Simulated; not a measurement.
Question: Species: neutral hassium. Configuration: [Rn] 5f14 6d6 7s2. Method: scalar-relativistic Kohn-Sham, LDA (Slater exchange, Perdew-Wang correlation), spin-polarised, spherical densities, finite nucleus; open shells are filled with parallel spins first (spin-orbit coupling, left out, can overturn this in heavy ions); Fermi nuclear charge, rms radius 5.97 fm (estimated from 0.836 A^(1/3) + 0.57 fm); computed with a radial shooting solver on a logarithmic mesh with Libxc functionals. Some entries of the table are withheld. Estimate them.

| orbital | occ. | eigenvalue (eV) | <1/r> (bohr^-1) | r(max) (bohr) |
|---|---|---|---|---|
| 1s up | 1 | -173999.9 | 170.4 | 0.005810 |
| 1s down | 1 | -173999.9 | 170.4 | 0.005810 |
| 2s up | 1 | -34792.38 | 40.27 | 0.03685 |
| 2s down | 1 | -34792.28 | 40.27 | 0.03685 |
| 2p up | 3 | -26822.74 | 29.84 | 0.03348 |
| 2p down | 3 | -26822.65 | 29.84 | 0.03348 |
| 3s up | 1 | -9222.848 | 14.49 | 0.1060 |
| 3s down | 1 | -9222.802 | 14.49 | 0.1060 |
| 3p up | 3 | -7084.117 | 11.65 | 0.1133 |
| 3p down | 3 | -7084.071 | 11.65 | 0.1133 |
| 3d up | 5 | -5679.157 | 10.55 | 0.09359 |
| 3d down | 5 | -5679.087 | 10.55 | 0.09359 |
| 4s up | 1 | -2572.525 | 6.350 | 0.2349 |
| 4s down | 1 | -2572.442 | 6.350 | 0.2349 |
| 4p up | 3 | -1879.156 | 5.265 | 0.2599 |
| 4p down | 3 | -1879.075 | 5.265 | 0.2599 |
| 4d up | 5 | -1344.343 | 4.725 | 0.2625 |
| 4d down | 5 | -1344.250 | 4.725 | 0.2625 |
| 4f up | 7 | -832.1207 | 4.376 | 0.2218 |
| 4f down | 7 | -832.0335 | 4.376 | 0.2218 |
| 5s up | 1 | -637.9661 | 2.995 | 0.4704 |
| 5s down | 1 | -637.7865 | 2.995 | 0.4704 |
| 5p up | 3 | -409.1199 | 2.481 | 0.5345 |
| 5p down | 3 | -408.9491 | 2.481 | 0.5345 |
| 5d up | 5 | -218.0278 | 2.105 | 0.5903 |
| 5d down | 5 | -217.8342 | 2.106 | 0.5904 |
| 6s up | 1 | -105.2412 | 1.317 | 0.9532 |
| 6s down | 1 | -104.3768 | 1.323 | 0.9514 |
| 6p up | 3 | -47.9939 | 1.007 | 1.162 |
| 6p down | 3 | -46.4777 | 1.015 | 1.157 |
| 5f up | 7 | (1) | 1.625 | 0.6702 |
| 5f down | 7 | (2) | 1.631 | 0.6698 |
| 7s up | 1 | -8.4899 | 0.4624 | 2.331 |
| 7s down | 1 | -7.0568 | 0.4435 | 2.377 |
| 6d up | 5 | -6.1064 | 0.6293 | 1.598 |
| 6d down | 1 | -4.2775 | 0.6152 | 1.593 |

Answer: 
(1) 5f up eigenvalue (eV): -43.0963
(2) 5f down eigenvalue (eV): -42.6604

The calculation behind this took 4.4 s of wall time on one thread (processor not recorded).
